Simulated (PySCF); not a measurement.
Structure with atom numbers: `[CH3:1][C:2]([CH3:3])([CH3:4])[c:5]1[cH:6][o:7][c:8]([SiH3:9])[cH:10]1`; H(Xn) means a hydrogen on atom n.

PySCF calculation with PBE0/pcSseg-1 with gauge-including orbitals and geometry: GFN2-xTB; one averaged value for each set of equivalent atoms, single conformer, non-relativistic, in vacuum.

δ = σ(ref) − σ, references computed at the same level: 13C (186.93 ppm), 1H (31.72 ppm), 29Si (349.16 ppm) against TMS; H2O for 17O (336.08 ppm).

```json
{"atoms": "C1/C3/C4", "nucleus": "13C", "count": "3", "Hirshfeld charge": "-0.12", "δ (ppm)": "32.7"}
{"atoms": "O7", "nucleus": "17O", "count": "1", "Hirshfeld charge": "-0.07", "δ (ppm)": "?"}
{"atoms": "H(C10)", "nucleus": "1H", "count": "1", "Hirshfeld charge": "0.05", "δ (ppm)": "7.12"}
{"atoms": "C8", "nucleus": "13C", "count": "1", "Hirshfeld charge": "-0.05", "δ (ppm)": "153.8"}
{"atoms": "C10", "nucleus": "13C", "count": "1", "Hirshfeld charge": "-0.08", "δ (ppm)": "130.3"}
{"atoms": "H(C6)", "nucleus": "1H", "count": "1", "Hirshfeld charge": "0.06", "δ (ppm)": "?"}
{"atoms": "C6", "nucleus": "13C", "count": "1", "Hirshfeld charge": "0.00", "δ (ppm)": "?"}
{"atoms": "C2", "nucleus": "13C", "count": "1", "Hirshfeld charge": "0.03", "δ (ppm)": "32.0"}
{"atoms": "H(Si9)", "nucleus": "1H", "count": "3", "Hirshfeld charge": "-0.07", "δ (ppm)": "4.44"}
{"atoms": "C5", "nucleus": "13C", "count": "1", "Hirshfeld charge": "-0.02", "δ (ppm)": "143.9"}
{"atoms": "Si9", "nucleus": "29Si", "count": "1", "Hirshfeld charge": "0.31", "δ (ppm)": "?"}
{"atoms": "H(C1)/H(C3)/H(C4)", "nucleus": "1H", "count": "9", "Hirshfeld charge": "0.04", "δ (ppm)": "1.30"}
```

**Question.** Complete the table.

**Answer.** 
- C6: 148.3 ppm, aromatic CH next to the ring oxygen
- H(C6): 7.58 ppm, hydrogen on an aromatic CH next to the ring oxygen; aromatic region
- O7: 312.7 ppm, aromatic ring oxygen
- Si9: -87.3 ppm, silicon bonded to C, 3 H

Shifts are as computed. Against solution values, carbons near 30 ppm lie about +3 ppm off and those near 130 ppm about +5 ppm. Of 1211 compounds with measured shifts, 218 miss one by over three times the rms of a fit or turn the order of signals round; such compounds aren't used in these exercises. Unscaled 17O shifts of doubly bonded oxygen tend to come out too high, by tens of ppm or more. Experimental scales use liquid or dissolved standards, which lie at an offset from isolated H2O (liquid H2O: subtract about 36 ppm).

Cost: the PBE0/pcSseg-1 NMR shielding run behind this (24 atoms in its input) needed 2.1 min on one thread of Arm Neoverse N1, with a peak memory of 1.2 GiB. The host was shared, so the time is rough.
